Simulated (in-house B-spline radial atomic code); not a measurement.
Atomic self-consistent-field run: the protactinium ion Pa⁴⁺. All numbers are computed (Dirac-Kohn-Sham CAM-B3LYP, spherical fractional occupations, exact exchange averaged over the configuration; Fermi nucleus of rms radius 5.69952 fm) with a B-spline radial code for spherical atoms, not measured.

Command:
```bash
python run_scf.py task.json out
```
Settings (nuclear radius in fm, mass in u):
```
Z                91
configuration    [Rn] 5f1
hamiltonian      dirac
method           camb3lyp
spin_polarised   False
nucleus          fermi
rms_radius       5.69952
atomic_mass      231.03588
speed_of_light   137.035999084
exact_exchange   averaged over the configuration
```

Output (hartree, bohr):
```
 radial grid: 73 intervals, B-splines of order 8, outer radius 40.8511 bohr

 iter        energy (Eh)    residual
    1      -27278.191245    1.44e+00
    2      -27283.187095    2.06e-01
    3      -27284.099389    6.13e-02
    4      -27284.177421    2.03e-02
    5      -27284.185212    6.64e-03
    6      -27284.186482    1.14e-03
    7      -27284.186503    3.75e-04
    8      -27284.186506    1.74e-05
    9      -27284.186506    6.87e-07

 total energy                    -27284.18651
 kinetic                           33174.4499
 electron-nucleus                 -70070.6860
 Hartree                           10079.8456
 exact exchange                      -93.7712
 exchange-correlation               -374.0248

 first-order corrections (not in the total)
   Gaunt                            40.4246
   retardation                      -4.2681
   frequency dependence             -0.9430
   self-energy                      32.3611
   Uehling                          -7.9413
   Wichmann-Kroll                    0.4172
   recoil                            0.0370

 orbital      occ     eigenvalue          <r>       <r^2>       <1/r>     <1/r^3>       <r^4>       r_max    small
 1s1/2      2.000     -4146.2612    0.0138809 0.000270255     120.103           - 2.08007e-07     0.00829  1.24e-01
 2s1/2      2.000      -773.7248    0.0574978   0.0039874     30.3032           - 2.83776e-05     0.04938  2.92e-02
 2p1/2      2.000      -746.2797    0.0466151  0.00275255     30.2711           - 1.62723e-05     0.03533  2.93e-02
 2p3/2      4.000      -613.0058    0.0566982  0.00391828     22.4996     35385.1  3.0186e-05     0.04413  2.49e-02
 3s1/2      2.000      -196.2554     0.149614   0.0257757     11.0436           -  0.00100943      0.1393  1.00e-02
 3p1/2      2.000      -183.6551     0.140614   0.0231751     10.9553           - 0.000857518       0.129  9.97e-03
 3p3/2      4.000      -152.9786     0.158765   0.0293093     8.90487     8797.52  0.00134581      0.1465  8.67e-03
 3d3/2      4.000      -132.7353     0.137033   0.0220385     8.80444     1488.71  0.00085577      0.1128  8.55e-03
 3d5/2      6.000      -126.4829     0.142411   0.0236743     8.38553     1153.27 0.000974189      0.1174  8.23e-03
 4s1/2      2.000       -51.0406     0.325752    0.119923     4.72897           -   0.0206283      0.3102  3.61e-03
 4p1/2      2.000       -45.3505     0.324241    0.119773     4.62108           -   0.0210631      0.3062  3.51e-03
 4p3/2      4.000       -37.3769     0.360251    0.147439     3.91963     2310.16   0.0317382      0.3402  3.02e-03
 4d3/2      4.000       -28.2212     0.357653     0.14745     3.73716     365.184   0.0336125      0.3283  2.81e-03
 4d5/2      6.000       -26.7478     0.368562    0.156344     3.59025     275.489   0.0376874      0.3382  2.68e-03
 5s1/2      2.000       -12.4877     0.683177    0.521688     2.08452           -     0.38189      0.6476  1.14e-03
 5p1/2      2.000       -10.2762     0.711737    0.568749     1.97414           -    0.462288      0.6672  1.05e-03
 5p3/2      4.000        -8.4146     0.789685    0.699687     1.71762     533.981    0.700151      0.7383  8.82e-04
 4f5/2      6.000       -14.7176     0.359479    0.151605     3.31581     67.2402   0.0413175      0.2888  2.34e-03
 4f7/2      8.000       -14.3386     0.364916    0.156079     3.26063     63.0223   0.0436942      0.2931  2.29e-03
 5d3/2      4.000        -5.1325      0.88804    0.895215     1.49552     69.2637     1.21042      0.8013  6.95e-04
 5d5/2      6.000        -4.8548     0.915788    0.951883     1.44152     51.5591     1.36965       0.825  6.58e-04
 6s1/2      2.000        -3.1409      1.48814     2.46697     0.89349           -     8.60378       1.377  2.86e-04
 6p1/2      2.000        -2.4519      1.63403     2.98337    0.806034           -     12.7782       1.493  2.39e-04
 6p3/2      4.000        -2.1055      1.82479     3.71632    0.707566     95.7662     19.7656       1.666  1.94e-04
 5f5/2      0.429        -1.5247       1.3717     2.23766    0.951676      5.8859     9.28332       1.075  3.08e-04
 5f7/2      0.571        -1.4946      1.39786     2.32419    0.932808     5.42815     10.0179       1.094  2.97e-04
```

Run time, properties included: 7.8 s on 1 thread of Intel(R) Xeon(R) 6975P-C (shared host).

For the Dirac Hamiltonian the kinetic term is c α·p + (β - 1)c².
